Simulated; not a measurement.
Basis-set extrapolation for CH3BClFO (`OBC(F)Cl`) (PBE0-D4/def2-TZVP geometry, frozen core). Multiplicity 1, RHF reference.

```tsv
	def2-TZVPP	def2-QZVPP
HF	-698.258448	-698.281985
MP2 correlation	-0.940473	-1.021522
CCSD(T) correlation	-1.010130	not run
```

Energies in hartree. Use E(X) = E(∞) + A·exp(−7.88·√X) for Hartree–Fock and E(X) = E(∞) + B·X^(−2.97) for correlation, with X = 3 and 4, and add CCSD(T) minus MP2 of the smaller set to the MP2 limit.

Question: What is the CCSD(T) energy at the basis-set limit?

Answer: HF limit: -698.281985 + (-0.023537) × 0.13774 = -698.28523. MP2 limit: -1.021522 + (-0.081049) × 0.74074 = -1.08156. Higher-order term: -1.010130 − (-0.940473) = -0.06966. Total: -699.43645 hartree, 105.3 kcal/mol below CCSD(T)/def2-TZVPP.

Wall-clock time of a run on this molecule: PBE0-D4/def2-TZVP vibrational analysis, 2.3 min. It ran on 2 threads of Arm Neoverse V1. Shared host; development build.
